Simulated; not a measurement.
**Abstraction of F: C3H4BF + C4H7 → C3H4B + C4H7F**

Species: C3H4BF `C#CB(C)F`, singlet; C4H7 (cyclobutyl radical) `[CH]1CCC1`, doublet; C3H4B `C#C[B]C`, doublet; C4H7F `FC1CCC1`, singlet. A radical takes F: the energy is the difference in strength between the B–F bond broken and the C–F bond made.

Shapes, held fixed at every level: PBE0-D4/def2-TZVP. Programs: an electronic-structure code. The zero-point and thermal change to 298 K, harmonic and unscaled (PBE0-D4/def2-TZVP), is +3.6 kJ/mol.

Estimate ΔH(298 K) of this reaction.

B2PLYP/def2-TZVPP gives ΔH(298 K) = +201.2 kJ/mol; the levels span +174.0 to +206.0. The median of the levels is +197.1. No measured value is set beside it here. Spin contamination: C3H4B (⟨S²⟩ up to 0.91). Open shells run unrestricted. Core time is wall time times threads, on shared x86 and Arm servers, and rough.

| level | kind | ΔH(298 K) (kJ/mol) | core time (sum over the molecules) |
| --- | --- | --- | --- |
| SPW92/def2-TZVPP | LDA | +174.0 | 15 s |
| PBE-D4/def2-TZVPP | GGA | +180.7 | 29 s |
| B3LYP-D4/def2-TZVPP | global hybrid | +195.4 | 43 s |
| BHLYP-D4/def2-TZVPP | global hybrid | +206.0 | 52 s |
| r2SCAN0-D4/def2-TZVPP | global hybrid | +197.1 | 63 s |
| wB97X-V/def2-TZVPP | range-separated hybrid | +197.3 | 1.9 min |
| B2PLYP/def2-TZVPP | double hybrid | +201.2 | 79 s |

Run times: 32 timed runs behind this (inputs of 8 to 12 atoms) needed 0.85 s to 3.9 min of wall time each (median 4 s), on 2 to 4 threads of AMD EPYC 7R13 or Arm Neoverse V1 (where recorded). Among them: PBE-D4/def2-TZVPP single point (4 runs), 1.6 to 4 s each; PBE0-D4/def2-TZVP vibrational analysis (4 runs), 67 s to 3.9 min each. Each time covers all that its run computed. Some hosts were shared, and the program was a development build.
